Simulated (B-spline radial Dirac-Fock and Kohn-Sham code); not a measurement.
# X-ray form factors of lawrencium in several charge states

The computed values come from an atomic code on a B-spline grid: Dirac-Fock densities.

Configurations: Lr⁴²⁺ [Kr] 4d10 4f14 5s1; Lr⁴⁴⁺ [Kr] 4d10 4f13; Lr⁴⁵⁺ [Kr] 4d10 4f12; Lr⁴⁷⁺ [Kr] 4d10 4f10; Lr⁴⁸⁺ [Kr] 4d10 4f9. The first column is f₀ of Lr⁴²⁺, the others are differences from it.

| s (Å⁻¹) | Lr⁴²⁺ | Δ Lr⁴⁴⁺ | Δ Lr⁴⁵⁺ | Δ Lr⁴⁷⁺ | Δ Lr⁴⁸⁺ |
| --- | --- | --- | --- | --- | --- |
| 0 | 61.000 | -2.000 | -3.000 | -5.000 | -6.000 |
| 0.1 | 60.741 | -1.970 | -2.961 | -4.944 | -5.936 |
| 0.2 | 59.972 | -1.883 | -2.848 | -4.781 | -5.749 |
| 0.3 | 58.724 | -1.746 | -2.668 | -4.521 | -5.450 |
| 0.4 | 57.043 | -1.569 | -2.435 | -4.180 | -5.057 |
| 0.5 | 54.989 | -1.365 | -2.164 | -3.778 | -4.593 |
| 0.7 | 50.048 | -0.932 | -1.573 | -2.882 | -3.549 |
| 0.9 | 44.497 | -0.545 | -1.019 | -2.001 | -2.509 |
| 1.1 | 38.893 | -0.262 | -0.580 | -1.255 | -1.611 |
| 1.4 | 31.273 | -0.047 | -0.184 | -0.491 | -0.661 |
